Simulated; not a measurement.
Reaction (formal exchange of groups at a Ge–C bond): `N[CH2][GeH2][OH]` + `C1=CN1` → `[OH][GeH2][C]1=CN1` + CH₃NH₂

Computed with an electronic-structure code on PBE0-D4/def2-TZVP structures; ΔE is electronic, products minus reactants. CCSD(T)/CBS adds triple-zeta CCSD(T) − MP2 to the extrapolated MP2 energy (def2 sets, frozen cores). DFT in def2-TZVPP. B3LYP here is the variant with VWN-RPA as its local correlation; programs differ in this. For Ge outer-core shells are correlated without core-valence functions, which leaves a few kJ/mol of doubt a bond. Scalar relativity is left out up to krypton. One conformer a species, not always the lowest.

`N[CH2][GeH2][OH]`:

```xyz
11

N    -1.682   -0.105    0.793
C    -0.581    0.666    0.232
Ge    0.906   -0.542   -0.152
O     1.987    0.393   -1.227
H    -2.429    0.501    1.108
H    -2.077   -0.728    0.101
H    -0.226    1.380    0.980
H    -0.814    1.240   -0.675
H     0.402   -1.802   -0.895
H     1.682   -0.968    1.112
H     2.832   -0.035   -1.376
```

`C1=CN1`:

Cartesian coordinates in Å:
```
C 0.536 -0.041 -0.518
C -0.463 0.584 -0.046
N -0.360 -0.856 0.370
H 1.385 -0.199 -1.156
H -1.162 1.393 0.049
H 0.065 -0.881 1.301
```

`[OH][GeH2][C]1=CN1`:

```xyz
10

O     2.313   -0.172   -0.322
Ge    0.739   -0.934   -0.646
C    -0.650    0.220   -0.022
C    -1.756    0.861    0.001
N    -1.170    0.747    1.339
H     2.558   -0.216    0.605
H     0.659   -1.079   -2.166
H     0.645   -2.269    0.112
H    -2.669    1.224   -0.438
H    -0.670    1.618    1.537
```

CH₃NH₂:

```xyz
7

C     0.328   -0.461   -0.050
N    -0.226    0.870    0.127
H    -0.408   -1.255   -0.245
H     0.891   -0.741    0.843
H     1.035   -0.452   -0.882
H    -0.877    0.886    0.901
H    -0.744    1.153   -0.695
```

```json
{"level": "PBE-D4", "ΔE (kJ/mol)": "-35.4", "difference from CCSD(T)/CBS": "-1.2"}
{"level": "r2SCAN-D4", "ΔE (kJ/mol)": "-37.9", "difference from CCSD(T)/CBS": "-3.7"}
{"level": "PBE0-D4", "ΔE (kJ/mol)": "-35.4", "difference from CCSD(T)/CBS": "-1.2"}
{"level": "B3LYP-D4", "ΔE (kJ/mol)": "-36.8", "difference from CCSD(T)/CBS": "-2.6"}
{"level": "ωB97X-V", "ΔE (kJ/mol)": "-33.9", "difference from CCSD(T)/CBS": "0.3"}
{"level": "ωB97M-V", "ΔE (kJ/mol)": "-33.0", "difference from CCSD(T)/CBS": "1.2"}
{"level": "PBE", "ΔE (kJ/mol)": "-35.5", "difference from CCSD(T)/CBS": "-1.3"}
{"level": "r2SCAN", "ΔE (kJ/mol)": "-37.8", "difference from CCSD(T)/CBS": "-3.6"}
{"level": "PBE0", "ΔE (kJ/mol)": "-35.4", "difference from CCSD(T)/CBS": "-1.2"}
{"level": "MP2/def2-TZVPP", "ΔE (kJ/mol)": "-40.7", "difference from CCSD(T)/CBS": "-6.5"}
{"level": "SCS-MP2/def2-TZVPP", "ΔE (kJ/mol)": "-41.2", "difference from CCSD(T)/CBS": "-7.0"}
{"level": "CCSD/def2-TZVPP", "ΔE (kJ/mol)": "-36.9", "difference from CCSD(T)/CBS": "-2.7"}
{"level": "CCSD(T)/def2-TZVPP", "ΔE (kJ/mol)": "-38.0", "difference from CCSD(T)/CBS": "-3.8"}
{"level": "HF/def2-QZVPP", "ΔE (kJ/mol)": "-41.6", "difference from CCSD(T)/CBS": "-7.4"}
{"level": "MP2/def2-QZVPP", "ΔE (kJ/mol)": "-38.6", "difference from CCSD(T)/CBS": "-4.4"}
{"level": "MP2/CBS(def2)", "ΔE (kJ/mol)": "-36.9", "difference from CCSD(T)/CBS": "-2.7"}
{"level": "CCSD(T)/CBS", "ΔE (kJ/mol)": "-34.2", "difference from CCSD(T)/CBS": "0"}
```

Largest T1 diagnostic among the species: 0.012.

CCSD(T)/CBS has its own doubt, a few kJ/mol and more with outer-core shells, so smaller differences from it don't rank the levels.

Wall times of runs on species here (6 to 11 atoms): PBE-D4/def2-TZVPP single point (4 runs), 0.9 to 2.6 s each; B3LYP-D4/def2-TZVPP single point (4 runs), 1.1 to 4.9 s each; B97M-V/def2-TZVPP single point (3 runs), 3.1 to 10 s each; wB97M-V/def2-TZVPP single point (4 runs), 3.4 to 13 s each; PBE0-D4/def2-TZVP vibrational analysis (3 runs), 23 s to 2.6 min each; CCSD(T)/def2-TZVPP single point (4 runs), 6.5 s to 3.6 min each. They ran on 2 to 4 threads of Arm Neoverse V1 or Arm Neoverse V2 (where recorded). Some hosts were shared with other jobs. The program was a development build.
